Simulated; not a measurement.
An input meant for (Cl2Al-mu-NHMe)2 (C₂H₈Al₂Cl₄N₂) (charge 0, singlet).

```yaml
crystal:
  periodic: [true, true, true]
  atoms:
    - {symbol: Al, position_ang: [-1.105715, 0.311357, -0.890630]}
    - {symbol: Cl, position_ang: [-1.664892, 1.881368, -2.212673]}
    - {symbol: Cl, position_ang: [-2.358165, -1.384628, -0.630801]}
    - {symbol: N, position_ang: [0.747811, -0.227585, -1.226079]}
    - {symbol: C, position_ang: [1.044774, -1.633959, -1.605660]}
    - {symbol: Al, position_ang: [1.278816, 0.428243, 0.542081]}
    - {symbol: Cl, position_ang: [2.592864, 2.089525, 0.345506]}
    - {symbol: Cl, position_ang: [1.756836, -1.182991, 1.841283]}
    - {symbol: N, position_ang: [-0.555638, 1.049118, 0.839048]}
    - {symbol: C, position_ang: [-1.276894, 0.639728, 2.072941]}
    - {symbol: H, position_ang: [1.146687, 0.401599, -1.941393]}
    - {symbol: H, position_ang: [0.592920, -1.888397, -2.585164]}
    - {symbol: H, position_ang: [2.137310, -1.812167, -1.659252]}
    - {symbol: H, position_ang: [0.623316, -2.318373, -0.846379]}
    - {symbol: H, position_ang: [-0.566876, 2.079716, 0.773419]}
    - {symbol: H, position_ang: [-1.270732, -0.462834, 2.155881]}
    - {symbol: H, position_ang: [-0.789697, 1.054377, 2.977899]}
    - {symbol: H, position_ang: [-2.332734, 0.975914, 2.049964]}
basis:
  gaussian: {orbitals: cc-pVTZ-DK}
hamiltonian: {xc: {name: wB97}, pseudopotentials: {relativity: scalar}}
scf: {omitted_lower_state_checks: [starts]}
output: {forces: true}
```

```sh
$ dft run in.yaml --threads 4 --pin off --events-out ev --progress --plain --max-ram 6963MiB
```

Output, abridged:

```
Error: YAML parse error: error: line 2 column 3: crystal: missing field `lattice` (a structure is typed as `lattice` and `atoms`, a molecule's as `atoms` in Å alone, or read from a run's directory, `checkpoint`)
 --> <input>:2:3
1 | crystal:
2 |   periodic: [true, true, true]
3 |   atoms:
4 |     - {symbol: Al, position_ang: [-1.105715, 0.311357, -0.890630]}
```

Problem. Something in this input is off. What?

Solution. The species is marked periodic without a cell. The input was rejected before any iteration.

Time and hardware: the run behind this (18 atoms in its input) lasted 0.05 s of wall time on 4 threads of Arm Neoverse V2. The host was shared, and the program was a development build.
